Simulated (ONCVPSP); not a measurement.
**einsteinium: ONCV pseudisation with PW91, scalar-relativistic reference atom.**

einsteinium (Es), optimised norm-conserving Vanderbilt (ONCV), made with ONCVPSP 4.0.1 (PW91, scalar-relativistic). Core [Rn], reference 5f11 7s1 7p1. Waves: 7s: rc 2.40 bohr, ncon 5, nbas 8, qcut 2.3 1/bohr, 1 projector; 7p: rc 4.00 bohr, ncon 3, nbas 6, qcut 1.8 1/bohr, 3 projectors, debl 0.7 Ha; d scattering state at 0.21 Ha: rc 3.05 bohr, ncon 4, nbas 8, qcut 3.7 1/bohr, 2 projectors, debl 3.8 Ha; 5f: rc 1.35 bohr, ncon 4, nbas 9, qcut 10.4 1/bohr, 2 projectors, debl 1.6 Ha. Local part: polynomial inside 0.90 bohr (lpopt 5, dvloc0 2 Ha). Core correction: Teter function, fcfact 5.25, rcfact 1.3.

Q: Does this generation succeed?

A: No. ONCVPSP 4.0.1 stopped with "optimize: ERROR ps0norm > uunorm, code will stop": the continuity conditions at rc already need more norm inside rc than the all-electron wave has, so norm conservation cannot be met. It happened in the s channel.

The ONCVPSP run behind this lasted 0.49 s of wall time on one thread (processor not recorded).
